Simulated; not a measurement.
Consider the formal hydrolysis of a C–Ge bond: `N=[C](Cl)[GeH3]` + H₂O → `N=C(O)Cl` + GeH₄.

Gas-phase electronic energies from the program, PBE0-D4/def2-TZVP geometries. CCSD(T)/CBS is the MP2 limit (def2-TZVPP, def2-QZVPP) plus CCSD(T) − MP2 in def2-TZVPP, frozen cores. This one scheme is used for every species. Functionals use def2-TZVPP. HSE06 is defined as in plane-wave codes. For Ge outer-core shells are correlated without core-valence functions, which leaves a few kJ/mol of doubt a bond. Scalar relativity is left out up to krypton. Each species was taken in one conformer, which may not be the lowest.

(1) Is it downhill or uphill in electronic energy at CCSD(T)/CBS, and by how much? (Best estimate.)

(2) What do these levels give: BLYP-D4, B97M-V, ωB97M-V, PBE, BLYP, HSE06, CAM-B3LYP, MP2/def2-TZVPP, SCS-MP2/def2-TZVPP, HF/CBS(def2), MP2/CBS(def2), CCSD/CBS(def2)? (Estimate.)

Largest T1 diagnostic among the species: 0.013.

## Answers

(1) Computed: Uphill: ΔE = +10.1 kJ/mol.

(2) The program gave: BLYP-D4 -4.0, B97M-V -19.4, ωB97M-V -7.0, PBE -13.4, BLYP -10.7, HSE06 -13.5, CAM-B3LYP -16.4, MP2/def2-TZVPP 6.4, SCS-MP2/def2-TZVPP 3.5, HF/CBS(def2) -16.4, MP2/CBS(def2) 13.5, CCSD/CBS(def2) 8.6 kJ/mol.

In def2-TZVPP, CCSD(T) changes the Hartree–Fock value by +20.3 kJ/mol (the triples alone add +1.5 kJ/mol) and MP2 changes it by +23.7 kJ/mol. At CCSD(T), def2-SVP lies −37.7 kJ/mol from the extrapolated value and def2-TZVPP −7.1 kJ/mol. Leaving LDA and LC-ωPBE aside and taking each functional with its dispersion term where it has one, the values spread over 15.4 kJ/mol, from B97M-V to BLYP-D4. LDA lies −13.2 kJ/mol from PBE without D4.

Wall times of runs on species here (3 to 8 atoms): BLYP-D4/def2-TZVPP single point (4 runs), 0.2 to 1.4 s each; LC-wPBE/def2-TZVPP single point (2 runs), 1.4 to 1.8 s each; PBE0-D4/def2-TZVP relaxation (4 runs), 0.8 to 20 s each; PBE0-D4/def2-TZVP vibrational analysis (4 runs), 0.8 to 66 s each. They ran on 2 to 4 threads of Arm Neoverse V1 or Intel Xeon Platinum 8488C (where recorded). Some hosts were shared with other jobs. The program was a development build.
